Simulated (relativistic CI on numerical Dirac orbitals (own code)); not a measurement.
Energy levels of Ds XXXVII

These numbers are calculated, not measured: Dirac-Coulomb-Breit CI, orbitals from a KLI potential per configuration, model QED (radiative potential, 1s self-energy scaled to tabulated hydrogen-like ionisation energies), unscaled Slater integrals (own radial code, finite nucleus).

Configuration list (outside the closed core [Kr] 4d10 4f14): 5s2 5p6 5d6, 5s2 5p6 5d5 5f, 5s2 5p5 5d7, 5s2 5p4 5d8, 5s2 5p6 5d5 5g, 5s2 5p6 5d5 6s, 5s 5p6 5d7, 5s2 5p6 5d4 5f 6s, 5s2 5p6 5d5 6p, 5s2 5p6 5d4 6s2, 5p6 5d8, 5s2 5p6 5d5 6d, 5s2 5p6 5d5 7s, 5s 5p6 5d6 6s, 5s 5p6 5d5 6s2, 5p6 5d7 6s. Levels of other configurations are missing.

The lowest level is 5s2 5p6 5d6 3F_4, with 42 % of that term; Hund's rules for 5s2 5p6 5d6 give 5D with J = 4, of which the calculation keeps J, while another term leads.

```
No.  Configuration  Term  J  E (cm⁻¹)   %  Landé g   jj configuration (%)
  1    5s2 5p6 5d6    3F  4         0  42    1.228           5d5/2^2 (99)
  2    5s2 5p6 5d6    3P  2     17862  37    1.245           5d5/2^2 (99)
  3    5s2 5p6 5d6    3P  0     65465  58                    5d5/2^2 (97)
  4    5s2 5p6 5d6    5D  3    257636  57    1.327   5d3/2^3 5d5/2^3 (99)
  5    5s2 5p6 5d6    5D  4    261563  46    1.190   5d3/2^3 5d5/2^3 (99)
  6    5s2 5p6 5d6    5D  1    268693  43    1.241   5d3/2^3 5d5/2^3 (99)
  7    5s2 5p6 5d6    3G  5    285323  62    1.134  5d3/2^3 5d5/2^3 (100)
  8    5s2 5p6 5d6    3H  6    288619  64    1.103  5d3/2^3 5d5/2^3 (100)
  9    5s2 5p6 5d6    3F  2    298838  47    1.005   5d3/2^3 5d5/2^3 (99)
 10    5s2 5p6 5d6    3D  3    303974  34    1.074   5d3/2^3 5d5/2^3 (99)
 11    5s2 5p6 5d6    3P  0    322394  58            5d3/2^3 5d5/2^3 (96)
 12    5s2 5p6 5d6    3P  1    336562  71    1.265   5d3/2^3 5d5/2^3 (99)
 13    5s2 5p6 5d6    3D  2    340974  27    1.123   5d3/2^3 5d5/2^3 (97)
 14    5s2 5p6 5d6    1G  4    341182  48    1.056   5d3/2^3 5d5/2^3 (99)
 15    5s2 5p6 5d6    3F  3    343109  57    1.061  5d3/2^3 5d5/2^3 (100)
 16    5s2 5p6 5d6    5D  2    530152  66    1.430   5d3/2^2 5d5/2^4 (99)
 17    5s2 5p6 5d6    5D  0    535863  66            5d3/2^2 5d5/2^4 (99)
 18    5s2 5p6 5d6    3H  4    549042  42    1.108   5d3/2^2 5d5/2^4 (99)
 19    5s2 5p6 5d6    5D  3    553670  35    1.205   5d3/2^2 5d5/2^4 (98)
 20    5s2 5p6 5d6    3H  5    562626  62    1.092  5d3/2^2 5d5/2^4 (100)
 21    5s2 5p6 5d6    1I  6    574704  64    1.056  5d3/2^2 5d5/2^4 (100)
 22    5s2 5p6 5d6    3F  3    576368  44    0.992   5d3/2^2 5d5/2^4 (99)
 23    5s2 5p6 5d6    3D  1    576985  51    0.983   5d3/2^2 5d5/2^4 (98)
 24    5s2 5p6 5d6    1G  4    588372  48    1.046   5d3/2^2 5d5/2^4 (99)
 25    5s2 5p6 5d6    3F  2    589135  35    1.055   5d3/2^2 5d5/2^4 (99)
 26    5s2 5p6 5d6    3F  2    618192  64    0.903   5d3/2^2 5d5/2^4 (99)
 27    5s2 5p6 5d6    3F  4    633184  61    1.159   5d3/2^2 5d5/2^4 (99)
 28    5s2 5p6 5d6    1D  2    672149  74    1.038   5d3/2^2 5d5/2^4 (98)
 29    5s2 5p6 5d6    1S  0    716556  78            5d3/2^2 5d5/2^4 (97)
 30    5s2 5p6 5d6    3P  1    821638  58    1.497     5d3/2 5d5/2^5 (99)
```

Energies count from the lowest computed level. Filled j subshells are mostly left out of the jj labels.

The mean weight of the leading LS term, summed over parents, in these 30 levels is 53 %, and that of the leading jj configuration (from the same eigenvectors) 99 %, so jj coupling describes them better and the LS labels are nominal.

At this charge energies of transitions that change n are usually good to better than 1 %, and those within a shell (Δn = 0) to a few per cent. Terms inside the open d or f shell come out 10 to 20 % too wide with unscaled integrals.

LS names give the leading component of a level, which can be under half, so a name can repeat, a term be missing and a line seem to break the LS rules.

Run time: the run behind this needed 3.8 s (wall time) on one thread (processor not recorded).
